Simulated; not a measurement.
Calculated with an electronic-structure code (gas phase, PBE0-D4/def2-TZVP geometries, no zero-point term in ΔE). CCSD(T)/CBS adds triple-zeta CCSD(T) − MP2 to the extrapolated MP2 energy (def2 sets, frozen cores). This one scheme is used for every species. Functionals use def2-TZVPP. One conformer a species, not always the lowest.

`[CH3][AlH][CH2]F` → `[CH3][AlH2]` + `[CH]F`  (formal loss of a carbene)

```json
{"level": "CAM-B3LYP-D4", "ΔE (kcal/mol)": "92.0"}
{"level": "MP2/def2-TZVPP", "ΔE (kcal/mol)": "94.6"}
{"level": "CCSD(T)/def2-TZVPP", "ΔE (kcal/mol)": "88.1"}
{"level": "CCSD/CBS(def2)", "ΔE (kcal/mol)": "89.6"}
```

Task: What does CCSD(T)/CBS give? (An estimate is asked.)

Result: The calculation gave: +90.3 kcal/mol. The listed levels differ from it by 1.7, 4.3, -2.2, -0.7 kcal/mol.

Largest T1 diagnostic among the species: 0.018.

From PBE to PBE0 (25 % exact exchange), in def2-TZVPP and without D4, ΔE moves by +1.4 kcal/mol. The D4 term adds +1.8 kcal/mol with B3LYP and +1.0 kcal/mol with PBE0; it sums over pairs of atoms, weighted by their polarisabilities, and B3LYP, whose exchange is more repulsive, gets the larger term.

B3LYP here is the variant with VWN-RPA as its local correlation; programs differ in this.

CCSD(T)/CBS has its own doubt, a few kJ/mol and more with outer-core shells, so smaller differences from it don't rank the levels.

Wall-clock times of runs on species here (3 to 10 atoms): PBE0-D4/def2-TZVPP single point (3 runs), 0.71 to 3.3 s each; B3LYP-D4/def2-TZVPP single point (3 runs), 0.76 to 5.5 s each; CCSD(T)/def2-TZVPP single point (3 runs), 1.8 s to 1.7 min each; PBE0-D4/def2-TZVP vibrational analysis (3 runs), 5.5 s to 2.3 min each. They ran on 2 threads of Arm Neoverse V2 (where recorded). Some hosts were shared, and the program was a development build.
